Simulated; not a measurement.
Cost and result up the ladder for Ru(1,2-C5H3Me2)2 (C₁₄H₁₈Ru) (33 atoms). Total charge 0; singlet. Geometry: r2SCAN-D4/def2-SVP.

```xyz
33

C    -2.139    2.464   -0.495
C    -1.804    1.201    0.232
C    -1.131    1.099    1.507
C    -0.642    2.237    2.344
C    -1.083   -0.296    1.863
C    -1.716   -1.055    0.824
C    -2.161   -0.132   -0.180
C     0.639   -2.228   -2.350
C     1.132   -1.095   -1.507
C     1.804   -1.205   -0.232
C     2.135   -2.472    0.489
C     2.164    0.125    0.186
C     1.722    1.054   -0.813
C     1.088    0.301   -1.857
Ru    0.001    0.000    0.002
H    -3.089    2.896   -0.132
H    -2.247    2.278   -1.575
H    -1.356    3.226   -0.363
H    -1.450    2.647    2.976
H    -0.257    3.060    1.722
H     0.172    1.912    3.010
H    -0.644   -0.698    2.777
H    -1.845   -2.137    0.806
H    -2.689   -0.388   -1.100
H     1.447   -2.636   -2.984
H    -0.173   -1.897   -3.014
H     0.253   -3.053   -1.732
H     3.085   -2.904    0.125
H     1.351   -3.232    0.351
H     2.242   -2.292    1.569
H     2.693    0.375    1.108
H     1.852    2.136   -0.789
H     0.650    0.710   -2.769
```

The program on 2 threads of AMD EPYC 7R13 on a shared host and a share (18 GiB) of an NVIDIA H100 80GB HBM3. Times are rough, and most runs start from the orbitals of an earlier one. ωB97X-V/def2-TZVP serves as the yardstick here, not as an exact answer. Differences are given only for rows in sets of like size (and for xTB, whose basis is part of the method), since another set adds its own error. Binding counts from free atoms at the same level (C triplet, Ru quintet, H doublet; other spins of the atoms weren't run), without zero-point energy or a counterpoise term.

In the def2 sets Ru takes a core potential; there is no spin–orbit coupling. Correlated methods freeze 14 core orbitals; core or outer-core shells of Ru are correlated, in sets that lack core-valence functions. The rows differ in basis, and correlated rows in double-zeta sets carry the largest basis error. Single mean-field runs in def2-TZVP are fitted with def2-universal-jkfit. No other spin state of charge 0 was run.

Correlated methods converge slowly with the basis, most of all in double-zeta sets.

```tsv
level	functions	wall time
PBE-D4/def2-SVP	317	2.9 s
PBE0-D4/def2-SVP	317	2.9 s
PBE0-D4/def2-TZVP	582	3.8 s
r2SCAN-D4/def2-TZVP	582	3.9 s
PBE-D4/def2-TZVP (with forces)	582	4.3 s
MP2/def2-TZVP	582	5.5 s
ωB97X-V/def2-TZVP	582	6.5 s
CCSD(T)/def2-SVP	317	24 s
```

Task: Estimate what each level gives for the binding energy per atom (eV).

Result: 
```tsv
level	binding energy per atom (eV)	difference from ωB97X-V/def2-TZVP (eV)	remarks
PBE-D4/def2-SVP	4.93	–	–
PBE0-D4/def2-SVP	4.84	–	–
PBE0-D4/def2-TZVP	4.78	0.06	–
r2SCAN-D4/def2-TZVP	4.75	0.02	–
PBE-D4/def2-TZVP (with forces)	4.87	0.15	–
MP2/def2-TZVP	4.74	0.02	test for broken spin undecided
ωB97X-V/def2-TZVP	4.72	0.00	–
CCSD(T)/def2-SVP	4.57	–	test for broken spin undecided
```
